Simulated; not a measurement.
## One molecule, several partners

CH₄S (SMILES CS) beside different partners, each pair relaxed from a docking trial to one local arrangement, named by its closest contact against the van der Waals radii; a more strongly bound one may exist. Pairs that react, share a proton or have a doubtful reference are left out. Counterpoise interaction energies from the frozen fragments; negative means bound. Gas-phase electronic energies, without zero-point energy, by CCSD(T) at an estimated basis limit (MP2 extrapolated from triple and quadruple zeta, plus CCSD(T) − MP2 in triple zeta); the program, def2-TZVPPD and QZVPPD, frozen cores, on PBE0-D4/def2-TZVP structures. Extrapolation: Hartree–Fock as exp(−7.88 √X), correlation as X^−2.97.

| partner | closest contact, atom of CH₄S first (Å) | Hartree–Fock limit (kJ/mol) | interaction energy (kJ/mol) |
| --- | --- | --- | --- |
| NH₃ | H···N 2.55 | -2.9 | -12.0 |
| SiH₄ | S···Si 3.58 | 4.6 | -8.7 |
| HCl | S···H 2.21 | -2.5 | ? |
| N₂ | H···N 2.86 | 1.9 | -3.6 |
| HBr | S···H 2.18 | 2.0 | -20.6 |
| HF | S···H 2.14 | -17.0 | -28.4 |

What is the interaction energy with HCl? (Judge from chemistry; the value comes from the calculation.)

The calculation gives: -20.6 kJ/mol. It counts from the two fragments frozen as in the pair.

T1 diagnostic: at most 0.014. The filled d shells of Br are correlated in sets not built for that, so values that involve them are less sure.

For scale, one of the runs: CCSD(T)/def2-TZVPPD, 272 basis functions, launched by `dft run in.yaml --threads 4 --pin off --events-out ev --progress --plain --max-ram 9574MiB`. Time: 79 s of wall clock on 4 CPU threads of an Arm Neoverse V2; the host was shared. Peak host memory: 6.7 GiB.
